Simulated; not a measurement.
Ce II, 57 electrons, occupied as [Xe] 4f1 5d2. All-electron calculation, Dirac Kohn-Sham, PBE, spin-unpolarised, spherical densities, point nucleus; open shells are shared between the two j in proportion to 2j + 1. Program: a radial shooting solver on a logarithmic mesh with Libxc functionals.

Normalised radial functions P(r) = r R(r) (large component), r in bohr:

r          4f5/2
0.001167  0.0000
0.001359  0.0000
0.001569  0.0000
0.001827  0.0000
0.00211   0.0000
0.002456  0.0000
0.002836  0.0000
0.003302  0.0000
0.003844  0.0000
0.004439  0.0000
0.005168  0.0000
0.005969  0.0000
0.006949  0.0000
0.008025  0.0000
0.009342  0.0000
0.01079   0.0000
0.01256   0.0000
0.01462   0.0001
0.01689   0.0001
0.01966   0.0002
0.0227    0.0003
0.02643   0.0005
0.03052   0.0009
0.03554   0.0015
0.04104   0.0025
0.04778   0.0042
0.05562   0.0069
0.06423   0.0110
0.07478   0.0177
0.08636   0.0273
0.1005    0.0424
0.1161    0.0632
0.1352    0.0941
0.1561    0.1344
0.1817    0.1907
0.2116    0.2629
0.2443    0.3464
0.2844    0.4489
0.3285    0.5554
0.3824    0.6706
0.4417    0.7740
0.5142    0.8657
0.5938    0.9253
0.6913    0.9512
0.8048    0.9368
0.9294    0.8889
1.082     0.8098
1.25      0.7172
1.455     0.6095
1.68      0.5048
1.956     0.3984
2.259     0.3069
2.629     0.2240
3.061     0.1568
3.535     0.1072
4.116     0.0682
4.753     0.0420
5.533     0.0234
6.39      0.0123
7.439     0.0056
8.592     0.0023
10        0.0008

4f5/2: eigenvalue -9.405 eV, 0 radial nodes, <r> = 1.11 bohr, 90 % of the charge inside 1.92 bohr.

Run time: the run behind this took 0.23 s of wall time on one thread of Arm Neoverse N1. The host was shared with other jobs.
